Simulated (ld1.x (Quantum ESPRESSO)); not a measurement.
Pseudopotential generation for praseodymium (Pr): TM semilocal, PBE, scalar-relativistic.

ld1.x (Quantum ESPRESSO) 7.5 input, shortened:

```
&input
   title='Pr', zed=59., rel=1, dft='PBE', iswitch=3,
   config='[Xe] 4f3 5d0 6s2 6p0'
 /
 &inputp
   pseudotype=1, tm=.true., lloc=3,
   nlcc=.false.
 /
4
5S  1  0   2.00   0.00  1.50  1.50  0.0
5P  2  1   6.00   0.00  2.70  2.70  0.0
5D  3  2   0.00   0.00  3.95  3.95  0.0
4F  4  3   3.00   0.00  1.60  1.60  0.0
 &test
   configts(1)='4f3 5s2 5p6 5d0 6s2 6p0'
 /
```

Occupied shells without a wave of their own: 6s. They enter only through the test configuration that unscreens the potential.

All-electron outer shells of the reference configuration (PBE, scalar-relativistic, ld1.x):

| shell | level (eV) | outermost node (bohr) | outermost maximum (bohr) |
| --- | --- | --- | --- |
| 4p | -215.23 | 0.32 | 0.60 |
| 4d | -110.50 | 0.30 | 0.64 |
| 5s | -39.03 | 0.74 | 1.35 |
| 5p | -21.47 | 0.79 | 1.53 |
| 6s | -3.46 | 1.81 | 3.85 |
| 5d | -2.02 | 0.91 | 2.28 |
| 4f | -1.25 | – | 0.69 |
| 6p | -1.24 | 2.18 | 5.13 |

Results:

```
Cutoffs needed           : 140 Ry and 160 Ry (the cutoffs (Ry, on a coarse ladder) from which the occupation-weighted sum of valence levels, in a spherical-Bessel basis at the reference potential, stays within 10 and 1 mRy of its value at 400 Ry)
Ghost test               : no extra level below or beside the all-electron valence levels (s, p, d, f tested); the semilocal form is local in each channel, so this says nothing of the separable form that plane-wave codes build from it (spherical-Bessel basis up to 400 Ry, 20 bohr box)
Largest excitation error : +141 meV (all-electron minus pseudo) for 4f2 5s2 5p6 5d1 6s2 6p0, out of 7 test configurations
```

Generation and tests took about 2.5 s on one core of a shared server CPU.
